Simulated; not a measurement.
Basis sets compared for GaH2(nPr) (C3H9Ga). The state is a singlet with charge 0. Geometry PBE0-D4/def2-SVP. The program on 4 threads of Arm Neoverse V2 on a shared host; times are rough, and most runs start from earlier orbitals.

Cartesian coordinates in Å:
```
Ga -0.994 1.694 1.382
H -0.211 2.261 2.629
H -2.107 2.592 0.717
C -0.547 -0.076 0.621
C 0.467 0.021 -0.526
C 0.819 -1.331 -1.133
H -1.473 -0.554 0.254
H -0.146 -0.726 1.417
H 1.394 0.505 -0.171
H 0.074 0.679 -1.322
H -0.077 -1.827 -1.540
H 1.550 -1.234 -1.952
H 1.252 -2.004 -0.375
```

Binding counts from free atoms (Ga doublet, H doublet, C triplet) in the same basis, without a counterpoise term.

```csv
level,functions,energy (Eh),HOMO (eV),LUMO (eV),binding per atom (eV),wall time
HF/STO-3G,42,-2018.3166,-6.94,4.87,–,0.2 s
PBE-D4/def2-SVP,119,-2043.7649,-6.29,-2.20,3.67,0.95 s
PBE0-D4/def2-SVP,119,-2043.8365,-7.51,-1.39,3.66,1.1 s
```

(1) Estimate the rows for HF/def2-TZVP, PBE-D4/def2-TZVP (with forces), PBE0-D4/def2-TZVP.

Answers

(1) 
```csv
level,functions,energy (Eh),HOMO (eV),LUMO (eV),binding per atom (eV),wall time
HF/def2-TZVP,195,-2042.1103,-10.33,1.35,2.74,1.1 s
PBE-D4/def2-TZVP (with forces),195,-2044.1435,-6.33,-2.24,3.65,1.9 s
PBE0-D4/def2-TZVP,195,-2044.2095,-7.51,-1.42,3.63,2.4 s
```
